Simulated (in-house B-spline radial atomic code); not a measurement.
Ionisation energies along the 102-electron series, configuration 1s2 2s2 2p6 3s2 3p6 3d10 4s2 4p6 4d10 4f14 5s2 5p6 5d10 5f14 6s2 6p6 6d3/2(2), as differences of self-consistent energies. Dirac energy differences include first-order Breit, QED and recoil terms. NIST's values go from ground level to ground level; the uncertainty of those that are theory runs from under 0.1 % in few-electron ions to several per cent in heavy many-electron ones. Computed with an all-electron radial atomic-structure program (B-spline basis): Dirac-Hartree-Fock, jj configuration that fills j = l - 1/2 first, finite nuclei.

For ions that NIST doesn't list, the configuration is carried over from the isoelectronic series.

A number in brackets counts the electrons of a j subshell.

```json
{"ion": "Db3+", "configuration after": "[Rn] 5f14 6d3/2(1)", "ionisation energy (eV)": "32.13", "IE/(q+1)² (eV)": "2.0079", "-ε less Coulomb ΔSCF (eV)": "0.41303", "Breit and QED recoil part (eV)": "0.00026879", "tabulated value (eV)": "33", "tabulated kind": "tabulated theory", "computed minus tabulated (eV)": "-0.87"}
{"ion": "Sg4+", "configuration after": "[Rn] 5f14 6d3/2(1)", "ionisation energy (eV)": "45.73", "IE/(q+1)² (eV)": "1.8294", "-ε less Coulomb ΔSCF (eV)": "0.41922", "Breit and QED recoil part (eV)": "-0.0046101", "tabulated value (eV)": "47.2", "tabulated kind": "semi-empirical", "computed minus tabulated (eV)": "-1.47"}
{"ion": "Bh5+", "configuration after": "[Rn] 5f14 6d3/2(1)", "ionisation energy (eV)": "60.61", "IE/(q+1)² (eV)": "1.6837", "-ε less Coulomb ΔSCF (eV)": "0.42545", "Breit and QED recoil part (eV)": "-0.0111", "tabulated value (eV)": "62.1", "tabulated kind": "semi-empirical", "computed minus tabulated (eV)": "-1.49"}
{"ion": "Hs6+", "configuration after": "[Rn] 5f14 6d3/2(1)", "ionisation energy (eV)": "76.67", "IE/(q+1)² (eV)": "1.5646", "-ε less Coulomb ΔSCF (eV)": "0.43118", "Breit and QED recoil part (eV)": "-0.019018", "tabulated value (eV)": "78.1", "tabulated kind": "semi-empirical", "computed minus tabulated (eV)": "-1.43"}
{"ion": "Mt7+", "configuration after": "[Rn] 5f14 6d3/2(1)", "ionisation energy (eV)": "?", "IE/(q+1)² (eV)": "?", "-ε less Coulomb ΔSCF (eV)": "?", "Breit and QED recoil part (eV)": "?", "tabulated value (eV)": "?", "tabulated kind": "tabulated theory", "computed minus tabulated (eV)": "?"}
{"ion": "Ds8+", "configuration after": "[Rn] 5f14 6d3/2(1)", "ionisation energy (eV)": "?", "IE/(q+1)² (eV)": "?", "-ε less Coulomb ΔSCF (eV)": "?", "Breit and QED recoil part (eV)": "?", "tabulated value (eV)": "?", "tabulated kind": "tabulated theory", "computed minus tabulated (eV)": "?"}
{"ion": "Rg9+", "configuration after": "[Rn] 5f14 6d3/2(1)", "ionisation energy (eV)": "131.31", "IE/(q+1)² (eV)": "1.3131", "-ε less Coulomb ΔSCF (eV)": "0.44596", "Breit and QED recoil part (eV)": "-0.050579", "tabulated value (eV)": "-", "tabulated kind": "-", "computed minus tabulated (eV)": "-"}
```

Question: Fill in the row of Mt7+.

Answer: ionisation energy (eV): 93.83; IE/(q+1)² (eV): 1.4661; -ε less Coulomb ΔSCF (eV): 0.43644; Breit and QED recoil part (eV): -0.028273; tabulated value (eV): 94; computed minus tabulated (eV): -0.17.

Question: Fill in the row of Ds8+.

Answer: ionisation energy (eV): 112.06; IE/(q+1)² (eV): 1.3834; -ε less Coulomb ΔSCF (eV): 0.44134; Breit and QED recoil part (eV): -0.038805; tabulated value (eV): 112.9; computed minus tabulated (eV): -0.84.

Question: How far is this level of theory from the measured and semi-empirical values?

Answer: Over those 3 rows the differences run from -1.49 to -1.43 eV (mean absolute value 1.5 eV). The calculation leaves out correlation and, in open shells, the multiplet splittings that an average leaves out.

Timing: 14 timed runs behind this took 1.2 to 2 s of wall time each (median 1.5 s), on one thread (processor not recorded).
